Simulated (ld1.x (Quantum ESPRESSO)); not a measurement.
u(r) = r·R(r): atom against pseudo-atom (Pu (Z = 94))

Columns: radius, all-electron u(r) and pseudo u(r) of the 5f shell (level -2.12 eV) of plutonium in the configuration [Xe] 4f14 5d10 5f6 6s2 6p6 6d0 7s2 7p0; LDA (PZ), scalar-relativistic, TM scheme, ld1.x (Quantum ESPRESSO) 7.5.

```csv
r (bohr),all-electron,pseudo
0.210,0.4409,-0.0222
0.420,-0.0054,-0.2404
0.630,-0.5913,-0.6352
0.840,-0.8523,-0.8761
1.050,-0.8885,-0.8958
1.260,-0.8246,-0.8248
1.470,-0.7281,-0.7281
1.680,-0.6286,-0.6286
1.890,-0.5379,-0.5379
2.100,-0.4591,-0.4591
2.310,-0.3923,-0.3923
2.520,-0.3362,-0.3362
2.730,-0.2892,-0.2892
2.940,-0.2499,-0.2499
3.150,-0.2169,-0.2169
3.360,-0.1891,-0.1891
3.570,-0.1656,-0.1656
3.780,-0.1455,-0.1455
3.990,-0.1283,-0.1283
4.200,-0.1135,-0.1135
4.410,-0.1006,-0.1006
4.620,-0.0894,-0.0894
4.830,-0.0797,-0.0797
5.040,-0.0711,-0.0711
5.250,-0.0635,-0.0635
5.460,-0.0569,-0.0569
```

**Question.** How many radial nodes do the two functions have?

**Answer.** The all-electron 5f function has n − l − 1 = 1; the pseudo-wave has 0, since the states of the same l below it are removed with the core.

**Question.** At about which radius was the pseudo-wave matched?

**Answer.** 1.40 bohr, where the columns begin to agree (steps of 0.21 bohr).

**Question.** Is the pseudo-wave norm-conserving?

**Answer.** Yes: the TM scheme keeps the norm inside the radius equal to the all-electron one, which fixes the energy derivative of the logarithmic derivative at the level.

Timing: the run behind this needed 4.2 s of wall time on one thread (processor not recorded).
